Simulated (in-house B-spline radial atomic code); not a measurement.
Radial electron density of neutral rutherfordium, [Rn] 5f14 6d2 7s2. Computed with an all-electron radial atomic-structure program (B-spline basis): scalar-relativistic (X2C) AM05, spin-polarised, spherical fractional occupations, Fermi nucleus of rms radius 5.95324 fm.

One-electron X2C: radii and densities carry no picture-change correction, so inner-shell <1/r> comes out high (for 1s by about 2 % at Z = 33, 5 % at 54, 10 % at 75, 30 % at 118) and <r> low.

Columns: r (bohr), 4πr²n(r) (electrons per bohr), bar.

```
0.000192    14.35 ###
0.000243    18.77 ####
0.000307    24.18 #####
0.000389    30.91 ######
0.000491       39 ########
0.000621    48.85 ##########
0.000785    60.59 #############
0.000993    74.38 ###############
 0.00126    90.38 ###################
 0.00159    107.7 ######################
 0.00201      126 ##########################
 0.00254      144 ##############################
 0.00321    159.9 #################################
 0.00406    171.3 ###################################
 0.00513    175.7 ####################################
 0.00648    171.7 ###################################
  0.0082    159.9 #################################
  0.0104    144.8 ##############################
  0.0131    135.3 ############################
  0.0166    140.4 #############################
  0.0209    163.4 ##################################
  0.0265    195.4 ########################################
  0.0335    213.1 ############################################
  0.0423    200.7 #########################################
  0.0535      173 ####################################
  0.0677    169.3 ###################################
  0.0855    197.5 #########################################
   0.108      206 ###########################################
   0.137    164.7 ##################################
   0.173    136.5 ############################
   0.219    154.4 ################################
   0.276    146.5 ##############################
   0.349    91.75 ###################
   0.442    60.07 ############
   0.558    59.54 ############
   0.706    50.29 ##########
   0.893    33.56 #######
    1.13    21.21 ####
    1.43    12.31 ###
     1.8    6.148 #
    2.28     2.91 #
    2.88     1.65 
    3.65   0.9528 
    4.61    0.434 
    5.83   0.1364 
    7.37  0.02869 
    9.32 0.003943 
    11.8 0.0003443
```

On this grid the curve has 4 maxima, near 0.00513, 0.0335, 0.108, 0.219 bohr.

The 7s down radial function P(r) = rR(r), positive near the nucleus:

```json
{"r (bohr)": "0.000192", "P": "0.01999"}
{"r (bohr)": "0.000307", "P": "0.02591"}
{"r (bohr)": "0.000491", "P": "0.03278"}
{"r (bohr)": "0.000785", "P": "0.04057"}
{"r (bohr)": "0.00126", "P": "0.04889"}
{"r (bohr)": "0.00201", "P": "0.05622"}
{"r (bohr)": "0.00321", "P": "0.05986"}
{"r (bohr)": "0.00513", "P": "0.05474"}
{"r (bohr)": "0.0082", "P": "0.03394"}
{"r (bohr)": "0.0131", "P": "-0.006698"}
{"r (bohr)": "0.0209", "P": "-0.05529"}
{"r (bohr)": "0.0335", "P": "-0.06735"}
{"r (bohr)": "0.0535", "P": "0.008424"}
{"r (bohr)": "0.0855", "P": "0.09658"}
{"r (bohr)": "0.137", "P": "-0.01135"}
{"r (bohr)": "0.219", "P": "-0.126"}
{"r (bohr)": "0.349", "P": "0.1219"}
{"r (bohr)": "0.558", "P": "0.06308"}
{"r (bohr)": "0.893", "P": "-0.2852"}
{"r (bohr)": "1.43", "P": "0.05847"}
{"r (bohr)": "2.28", "P": "0.5602"}
{"r (bohr)": "3.65", "P": "0.5372"}
{"r (bohr)": "5.83", "P": "0.2127"}
{"r (bohr)": "9.32", "P": "0.03114"}
```

Run time: a run of the calculation behind this took 0.3 s of wall time on one thread (processor not recorded).
